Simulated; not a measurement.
## Nudged elastic band run: C$_{2}$H$_{6}$BFSn

Input file:

```yaml
crystal:
  periodic: [false, false, false]
  atoms:
    - { symbol: B, position_ang: [-0.279727, 2.007356, 1.478231] }
    - { symbol: Sn, position_ang: [-0.869667, 0.407773, 0.057949] }
    - { symbol: C, position_ang: [0.503311, -1.196203, -0.097975] }
    - { symbol: C, position_ang: [0.997817, -1.553457, -1.283169] }
    - { symbol: F, position_ang: [1.871055, -2.540337, -1.438823] }
    - { symbol: H, position_ang: [0.613346, 1.836728, 2.289708] }
    - { symbol: H, position_ang: [-0.872222, 3.072655, 1.473098] }
    - { symbol: H, position_ang: [-2.3953, -0.234709, 0.555372] }
    - { symbol: H, position_ang: [-1.088167, 0.973908, -1.55605] }
    - { symbol: H, position_ang: [0.845126, -1.753787, 0.793769] }
    - { symbol: H, position_ang: [0.739828, -1.076927, -2.251509] }
basis:
  gaussian: { orbitals: def2-SVP }
hamiltonian:
  xc: lda
neb:
  order_check: false
  images: 7
  f_tol: 0.03
  max_iterations: 60
  initial_path: idpp
  final_atoms:
    - { symbol: B, position_ang: [-0.27885835, 2.00628466, 1.47990614] }
    - { symbol: Sn, position_ang: [-0.86644126, 0.41501859, 0.0490194] }
    - { symbol: C, position_ang: [0.49992554, -1.19592254, -0.09688494] }
    - { symbol: C, position_ang: [0.99716467, -1.55795593, -1.27963969] }
    - { symbol: F, position_ang: [1.86665977, -2.5483508, -1.43078488] }
    - { symbol: H, position_ang: [-0.8236716, 3.09597623, 1.43702146] }
    - { symbol: H, position_ang: [0.56329778, 1.80523593, 2.33776645] }
    - { symbol: H, position_ang: [-2.3965044, -0.22130203, 0.54269642] }
    - { symbol: H, position_ang: [-1.07587616, 0.97733564, -1.56736908] }
    - { symbol: H, position_ang: [0.83591695, -1.7522345, 0.79809155] }
    - { symbol: H, position_ang: [0.74378706, -1.08108526, -2.24922183] }
```

Run as:

```bash
$ dft run input.yaml --threads 2 --pin off --max-ram 3072MiB --backend cpu --events-out ev --progress --plain --runs-dir out
```

Output, in part (warnings, iteration lines, the closing report on the highest movable image, with atoms numbered from 0):

```
NEB end point (image 0): max|allowed force component| = 1.316e-2 eV/Å (the criterion of neb.relax_end_points is 1.000e-2)
NEB end point (image 8): max|allowed force component| = 5.833e-3 eV/Å (the criterion of neb.relax_end_points is 1.000e-2)
NEB iter   1: max|band force component| = 5.083e-1 eV/Å  barrier→ = 0.0896 eV  barrier← = 0.0896 eV  Δτ_max = 0.1364 Å  (257 SCF iters)
NEB iter   2: max|band force component| = 2.419e-1 eV/Å  barrier→ = 0.0660 eV  barrier← = 0.0660 eV  CI = image 4  Δτ_max = 0.0900 Å  (204 SCF iters)
NEB iter   3: max|band force component| = 3.204e-1 eV/Å  barrier→ = 0.0460 eV  barrier← = 0.0460 eV  CI = image 4  Δτ_max = 0.0452 Å  (207 SCF iters)
NEB iter   4: max|band force component| = 2.981e-1 eV/Å  barrier→ = 0.0371 eV  barrier← = 0.0371 eV  CI = image 5  Δτ_max = 0.0227 Å  (205 SCF iters)
NEB iter   5: max|band force component| = 1.660e-1 eV/Å  barrier→ = 0.0342 eV  barrier← = 0.0342 eV  CI = image 4  Δτ_max = 0.0454 Å  (210 SCF iters)
NEB iter   6: max|band force component| = 5.132e-2 eV/Å  barrier→ = 0.0310 eV  barrier← = 0.0310 eV  CI = image 4  Δτ_max = 0.0774 Å  (201 SCF iters)
NEB iter   7: max|band force component| = 3.870e-2 eV/Å  barrier→ = 0.0290 eV  barrier← = 0.0290 eV  CI = image 4  Δτ_max = 0.0475 Å  (202 SCF iters)
NEB iter   8: max|band force component| = 9.480e-2 eV/Å  barrier→ = 0.0283 eV  barrier← = 0.0283 eV  CI = image 4  Δτ_max = 0.0238 Å  (208 SCF iters)
NEB iter   9: max|band force component| = 7.240e-2 eV/Å  barrier→ = 0.0277 eV  barrier← = 0.0277 eV  CI = image 4  Δτ_max = 0.0237 Å  (202 SCF iters)
NEB iter  10: max|band force component| = 4.004e-2 eV/Å  barrier→ = 0.0271 eV  barrier← = 0.0271 eV  CI = image 4  Δτ_max = 0.0237 Å  (206 SCF iters)
NEB iter  11: max|band force component| = 3.420e-2 eV/Å  barrier→ = 0.0267 eV  barrier← = 0.0267 eV  CI = image 4  Δτ_max = 0.0237 Å  (204 SCF iters)
NEB iter  12: max|band force component| = 5.679e-2 eV/Å  barrier→ = 0.0264 eV  barrier← = 0.0264 eV  CI = image 4  Δτ_max = 0.0119 Å  (210 SCF iters)
NEB iter  13: max|band force component| = 2.000e-2 eV/Å  barrier→ = 0.0263 eV  barrier← = 0.0263 eV  CI = image 4  Δτ_max = 0.0000 Å  (412 SCF iters)
Total energy: -11334.28292646 eV, -416.5272148945 hartree
Atom 0 at     0.006705     2.014136     1.363044 Å, force     0.001048     0.001214     0.004854 eV/Å
Atom 1 at    -0.883985     0.598229    -0.104944 Å, force    -0.000216     0.001933     0.002173 eV/Å
Atom 2 at     0.164231    -1.246318     0.010341 Å, force    -0.005976     0.009176    -0.006104 eV/Å
Atom 3 at     0.836839    -1.704569    -1.046053 Å, force     0.003537    -0.007127     0.005241 eV/Å
Atom 4 at     1.510466    -2.846916    -1.033824 Å, force     0.001259    -0.002396     0.001019 eV/Å
Atom 5 at     1.121844     2.461568     1.156576 Å, force    -0.002538    -0.000822    -0.003402 eV/Å
Atom 6 at    -0.570669     2.331744     2.388396 Å, force     0.001568    -0.000729    -0.003108 eV/Å
Atom 7 at    -2.560441     0.274699     0.113936 Å, force     0.000248    -0.000032     0.001106 eV/Å
Atom 8 at    -0.634901     1.105141    -1.734522 Å, force    -0.000860    -0.000119    -0.000502 eV/Å
Atom 9 at     0.173171    -1.847706     0.937960 Å, force     0.001962    -0.005314    -0.004522 eV/Å
Atom 10 at     0.902141    -1.197007    -2.030310 Å, force    -0.000032     0.004216     0.003246 eV/Å
Dipole moment:    -0.016000     0.206802     0.067624 e Å
```

The run converged. A vibrational analysis at the climbing image gives one clearly imaginary mode, 77i cm⁻¹: a first-order saddle point.

Final band (atoms are numbered from 1 in the order of the input):

| image | path coordinate (Å) | energy (kcal/mol) | dihedral H6–B1–Sn2–C3 (°) |
| --- | --- | --- | --- |
| 0 | 0.00 | 0.0 | -14 |
| 1 | 0.56 | 0.1 | 7 |
| 2 | 1.12 | 0.3 | 28 |
| 3 | 1.67 | 0.5 | 49 |
| 4 | 2.23 | 0.6 | 70 |
| 5 | 2.81 | 0.5 | 93 |
| 6 | 3.39 | 0.3 | 118 |
| 7 | 3.97 | 0.1 | 141 |
| 8 | 4.55 | 0.0 | 164 |

Run time: 70 s on 2 threads of INTEL(R) XEON(R) PLATINUM 8581C CPU @ 2.30GHz (Emerald Rapids), on a shared host, peak memory 0.17 GiB.
